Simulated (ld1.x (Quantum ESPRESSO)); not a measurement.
## Which change was made? (Np, TM)

| Item | Value |
| --- | --- |
| Element | neptunium (Np) |
| Generator | ld1.x (Quantum ESPRESSO) 7.5 |
| Type | norm-conserving Troullier–Martins (Kleinman–Bylander form) |
| Functional | PBEsol |
| Relativity | fully relativistic |
| Frozen core | [Xe] 4f14 5d10 |
| Valence charge | 15 |
| Reference configuration | 5f4 6s2 6p6 6d1 7s1.75 7p0 (charge +0.25) |
| Partial waves | 6p (bound): rc 1.65 bohr; 6d (bound): rc 4.20 bohr; 5f (bound): rc 1.70 bohr; 6s (bound): rc 2.00 bohr |
| Local potential | the s channel |
| Core correction | none |

Open shells are filled in proportion to 2j + 1 (rel_dist='average').

Occupied shells without a wave of their own: 7s. They enter only through the test configuration that unscreens the potential.

Cutoffs, loose and tight: the cutoffs (Ry, on a coarse ladder) from which the occupation-weighted sum of valence levels, in a spherical-Bessel basis at the reference potential, stays within 10 and 1 mRy of its value at 400 Ry. They do not see the model core or the augmentation charge, which bear on the density cutoff. Test errors are all-electron minus pseudo excitation energies from the reference, over the configurations 5f4 6s2 6p6 6d1 7s2 7p0; 5f4 6s2 6p6 6d1 7s1 7p0; 5f4 6s2 6p6 6d1 7s0 7p0; 5f3 6s2 6p6 6d2 7s1 7p0; 5f3 6s2 6p6 6d2 7s2 7p0; 5f4 6s2 6p6 6d0 7s2 7p1; 5f4 6s2 6p6 6d2 7s0 7p0; variants that change the core or the reference have their own tests. The largest error is taken over the tests solved by every variant that gives reliable tests at all, those not shown here included: 5f3 6s2 6p6 6d2 7s1 7p0; 5f3 6s2 6p6 6d2 7s2 7p0; 5f4 6s2 6p6 6d1 7s0 7p0; 5f4 6s2 6p6 6d1 7s1 7p0; 5f4 6s2 6p6 6d2 7s0 7p0.

The base gives: outcome: generated, misses its reference levels by 0.57 eV; bound ghosts: not determined; largest test error (meV): -1531.

Problem. After one change the result is: outcome: generated; bound ghosts: not determined; largest test error (meV): -209. Which change was it?
A. all radii scaled by about 0.89 (s 1.78, p 1.46, d 3.74, f 1.52 bohr)
B. all radii scaled by about 1.41 (s 2.82, p 2.32, d 5.90, f 2.38 bohr)
C. all radii scaled by about 1.19 (s 2.38, p 1.96, d 5.00, f 2.02 bohr)
D. all radii scaled by about 0.77 (s 1.54, p 1.28, d 3.24, f 1.32 bohr)

Solution. D. The others give: all radii scaled by about 0.89 (s 1.78, p 1.46, d 3.74, f 1.52 bohr) → outcome: generated, misses its reference levels by 0.19 eV; bound ghosts: not determined; largest test error (meV): -515 | all radii scaled by about 1.41 (s 2.82, p 2.32, d 5.90, f 2.38 bohr) → outcome: failed: the pseudo-atom did not reach self-consistency | all radii scaled by about 1.19 (s 2.38, p 1.96, d 5.00, f 2.02 bohr) → outcome: failed: run_pseudo: Errors in PS-KS equation.

Timing: 5 timed runs behind this (2 unconverged or failed) lasted 1.1 to 20 s of wall time each (median 8.2 s), on one thread (processor not recorded).
